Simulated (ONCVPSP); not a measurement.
**What the settings do to the ONCV potential of Cf (Z = 98)**

Base potential:

```
Element                 : californium
Generator               : ONCVPSP 4.0.1
Type                    : optimised norm-conserving Vanderbilt (ONCV)
Functional              : PBEsol
Relativity              : scalar-relativistic
Frozen core             : [Xe] 4f14 5d10
Valence charge          : 20
Reference configuration : 5f10 6s2 6p6 7s1 7p1
Partial waves           : 6s+7s: rc 2.15 bohr, ncon 3, nbas 6, qcut 4.8 1/bohr, 3 projectors, debl 1.3 Ha; 6p+7p: rc 2.40 bohr, ncon 3, nbas 6, qcut 5.5 1/bohr, 2 projectors; d scattering state at 0.32 Ha: rc 2.40 bohr, ncon 4, nbas 7, qcut 3.9 1/bohr, 3 projectors, debl 3 Ha; 5f: rc 1.15 bohr, ncon 4, nbas 9, qcut 10.6 1/bohr, local
Local potential         : the f channel
Core correction         : none
```

In the d channel the program set the typed energies aside and used 0.050, 3.050, 6.050 Ha.

Cutoffs, loose and tight: the cutoffs (Ha) at which the residual kinetic energy of the hardest occupied pseudo-wave falls to 1 and 0.1 mHa per electron. They do not see the model core or the augmentation charge, which bear on the density cutoff. Test errors are all-electron minus pseudo excitation energies from the reference, over the configurations 5f10 6s2 6p6 7s2 7p0; 5f10 6s2 6p6 7s1 7p0; 5f10 6s2 6p6 7s0 7p0; 5f9 6s2 6p6 6d1 7s1 7p0. A dash means not determined; rows that change the core or the reference have their own tests.

A true bound ghost makes a file unfit for plane-wave use even where its test errors are small: the radial tests pick states by their node count and pass the ghost by.

```csv
change,outcome,"cutoff, loose","cutoff, tight",bound ghosts,GHOST(+) flags above zero,largest test error (meV)
base,"generated, projector energies reset by the program",102 Ha,253 Ha,"s, p","s, d",+36
d: qcut 2.3,"generated, projector energies reset by the program",102 Ha,253 Ha,"s, p","s, d",+20
```

(1) What comes out with this change to the base: d: qcut 3.1?

(2) What comes out with this change to the base: s: qcut 6.6; p: qcut 7.6; d: qcut 5.4; f: qcut 14.6?

(3) What comes out with this change to the base: f: nproj 1; local potential polynomial inside 0.85 bohr (lpopt 2, dvloc0 6 Ha)?

## Answers

(1) outcome: generated, projector energies reset by the program; cutoff, loose: 102 Ha; cutoff, tight: 253 Ha; bound ghosts: s, p; GHOST(+) flags above zero: s, d; largest test error (meV): +28.

(2) outcome: generated, projector energies reset by the program; cutoff, loose: 78 Ha; cutoff, tight: 89 Ha; bound ghosts: s, p; GHOST(+) flags above zero: d; largest test error (meV): +19.

(3) outcome: generated, projector energies reset by the program; cutoff, loose: 102 Ha; cutoff, tight: 253 Ha; bound ghosts: none; GHOST(+) flags above zero: s, p, d; largest test error (meV): +58.

Time and hardware: 5 timed runs behind this took 6.5 to 7.4 s of wall time each (median 7.1 s), on one thread (processor not recorded).
